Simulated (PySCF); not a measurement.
Predicted microwave data (CAM-B3LYP/def2-SVPD in PySCF (dipole) on a GFN2-xTB geometry, gas phase) for one isomer of C5H3F3O:

| Quantity | Value |
| --- | --- |
| Rotational constants | A = 3659, B = 698.9, C = 656.5 MHz |
| Dipole components | \|μa\| = 1.24 D, \|μb\| = 2.67 D, \|μc\| = 0.00 D |
| Inertial defect | -91.44 u·Å² |
| κ | -0.97 |

Question: Which candidate fits, each taken in the one conformer that was computed?
A. `CC(=O)C#CC(F)(F)F`
B. `[O:1]=[c:2]1[cH:3][c:4]1[CH2:5][C:6]([F:7])([F:8])[F:9]` with C3–C4–C5–C6 0°
C. `[CH2:1]=[CH:2][C:3](=[O:4])[C:5]([F:6])=[C:7]([F:8])[F:9]` with C1–C2–C3–O4 0°, C2–C3–C5–F6 0°
D. `[F:1][C:2]1=[CH:3][C@H:4]([F:5])[C:6]([F:7])=[CH:8][O:9]1` with C2–C3–C4–F5 102°, C3–C4–C6–F7 -166°, C6–C8–O9–C2 -6°, F1–C2–O9–C8 -172°
E. `CC#CC(=O)C(F)(F)F`

Answer: A. It is CC(=O)C#CC(F)(F)F, a near-prolate asymmetric top, point group Cs. The candidates at the same level (rigid rotor, commonest isotopes):

| SMILES | A (MHz) | B (MHz) | C (MHz) | μa (D) | μb (D) | μc (D) | Δ (u·Å²) | point group | rotor |
| --- | --- | --- | --- | --- | --- | --- | --- | --- | --- |
| FC1=C[C@H](F)C(F)=CO1 | 2894 | 1302 | 971.7 | 0.49 | 0.81 | 1.39 | -42.74 | C1 | asymmetric top |
| C=CC(=O)C(F)=C(F)F | 3310 | 1053 | 799.0 | 1.56 | 1.66 | 0.00 | 0.00 | Cs | asymmetric top |
| O=c1cc1CC(F)(F)F | 4336 | 842.9 | 808.3 | 2.42 | 0.14 | 0.00 | -90.93 | Cs | near-prolate asymmetric top |
| CC#CC(=O)C(F)(F)F | 2886 | 1003 | 860.3 | 4.54 | 1.62 | 0.01 | -91.42 | near Cs | asymmetric top |
| CC(=O)C#CC(F)(F)F | 3659 | 698.9 | 656.5 | 1.24 | 2.67 | 0.00 | -91.44 | Cs | near-prolate asymmetric top |

`FC1=C[C@H](F)C(F)=CO1` has B 86 % too high; `C=CC(=O)C(F)=C(F)F` has B 51 % too high; `O=c1cc1CC(F)(F)F` has C 23 % too high; `CC#CC(=O)C(F)(F)F` has B 44 % too high. In the right answer the mirror of this Cs structure is the ab plane, so μc vanishes by symmetry. No structure here is proved a minimum.

Timing: 5 timed runs behind this (TDDFT CAM-B3LYP/def2-SVPD; inputs of 12 atoms) took 42 s to 3 min of wall time each (median 1.7 min), on one thread of Arm Neoverse V2 or Intel Xeon at 2.5 GHz (where recorded). Some hosts were shared, so the times are rough.
